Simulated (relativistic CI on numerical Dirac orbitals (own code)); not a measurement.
**Sensitivity of the levels of Sg²⁹⁺ to α and to the nuclear radius**

These numbers are calculated, not measured: Dirac-Coulomb-Breit CI, orbitals from a KLI potential per configuration, derivatives by finite differences, unscaled Slater integrals, QED left out (own radial code, finite nucleus).

Configurations in the expansion (outside the closed core [Kr] 4d10 4f14): 5s2 5p6 5d9, 5s2 5p6 5d8 5f, 5s2 5p5 5d10, 5s2 5p6 5d8 6s, 5s2 5p5 5d9 5f, 5s 5p6 5d10, 5s2 5p6 5d8 6p, 5s2 5p6 5d7 6s2. Levels of other configurations are missing.

With x = (α/α₀)² − 1 an excitation energy changes as ω = ω₀ + qx; K = 2q/ω₀ is the relative enhancement. Terms are leading LS components, so labels can repeat. The field-shift factor is F = δν/δ⟨r²⟩ for the transition from the lowest level.

Lowest level 5s2 5p6 5d9 2D_5/2.

| Level | ω₀ (cm⁻¹) | q (cm⁻¹) | K | F (GHz/fm²) |
| --- | --- | --- | --- | --- |
| 5s2 5p6 5d9 2D_3/2 | 209337 | 212700 | 2.03 | 51.7 |
| 5s2 5p5 5d10 2P°_3/2 | 1371750 | 140100 | 0.204 | 184 |
| 5s2 5p6 5d8 5f 4D°_5/2 | 1386238 | -10870 | -0.0157 | 165 |
| 5s2 5p6 5d8 5f 4F°_7/2 | 1396021 | -5985 | -0.00857 | 168 |
| 5s2 5p5 5d10 2P°_3/2 | 1409315 | 72490 | 0.103 | 180 |
| 5s2 5p6 5d8 5f 2I°_13/2 | 1413621 | -11880 | -0.0168 | 167 |
| 5s2 5p6 5d8 5f 4G°_9/2 | 1415692 | -6569 | -0.00928 | 170 |
| 5s2 5p6 5d8 5f 2F°_5/2 | 1416107 | -5200 | -0.00734 | 169 |
| 5s2 5p6 5d8 5f 4H°_11/2 | 1424734 | -8202 | -0.0115 | 169 |
| 5s2 5p6 5d8 5f 2G°_7/2 | 1436188 | -4930 | -0.00687 | 171 |
| 5s2 5p6 5d8 5f 2D°_3/2 | 1438754 | -7536 | -0.0105 | 171 |
| 5s2 5p6 5d8 5f 4I°_15/2 | 1448364 | 29750 | 0.0411 | 186 |
| 5s2 5p6 5d8 5f 2P°_1/2 | 1449157 | 29100 | 0.0402 | 185 |

At this charge energies of transitions that change n are usually good to better than 1 %, and those within a shell (Δn = 0) to a few per cent.
